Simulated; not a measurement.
The numbers below are computed, except where a source is named.
Kinetic energies: the exact non-interacting value of the Kohn-Sham orbitals and orbital-free approximations, as 100 (|E| - |E exact|)/|E exact|, negative where the magnitude is too small. Species: Cn [Rn] 5f14 6d10 7s2; Yb2+ [Xe] 4f14; Ca+ [Ar] 4s1; Cm3+ [Rn] 5f7. Level of theory: non-relativistic Kohn-Sham, r2SCAN, spin-polarised, spherical densities, point nucleus; meta-GGA in the generalised Kohn-Sham scheme (a radial shooting solver on a logarithmic mesh with Libxc functionals). Every spin shell is full or empty, so the densities are truly spherical. Functionals are evaluated on that one density, not self-consistently.

functional            Cn     Yb2+      Ca+     Cm3+
exact (hartree)  40936.9  13391.4  676.663  28391.1
Thomas-Fermi       -4.13    -4.88    -6.92    -4.33
TF + vW/9          -0.62    -0.76    -0.61    -0.63
TF + vW/5          +2.19    +2.54    +4.43    +2.33
APBEK              +0.06    -0.01    +0.23    +0.07
revAPBEK           +0.17    +0.14    +0.54    +0.19
Perdew 92          -0.61    -0.75    -0.60    -0.62
Thakkar            -0.86    -0.80    -0.18    -0.81
PG1               +10.91   +13.04   +22.52   +11.59

Cost: 4 timed runs behind this took 0.16 to 0.39 s of wall time each, on one thread (processor not recorded).
